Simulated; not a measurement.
## Vertical ionisation from total energies

System: AgCl (SMILES [Cl][Ag]), singlet, geometry from GFN2-xTB (such geometries of metal compounds can be far from the true shape) (all electrons, no relativity). Level: B3LYP/3-21G. Sums are taken with unrounded values, so a last digit can differ.

Total energies at one geometry, open shells unrestricted:

| state | E (Eh) |
|---|---|
| charge +0, multiplicity 1 | -5634.34075 |
| charge +1, multiplicity 2 | -5633.97845 |
| charge +0, multiplicity 3 | -5634.22079 |

Task: Work out the vertical ionisation energy, the singlet-triplet gap.

Result: IP = E(+1) - E(0) = 0.36230 Eh × 27.2114 eV/Eh = 9.86 eV. The triplet lies 0.11996 Eh = 3.26 eV above the singlet. All are values of this method in this basis, for the states on which the SCF converged; none is measured.
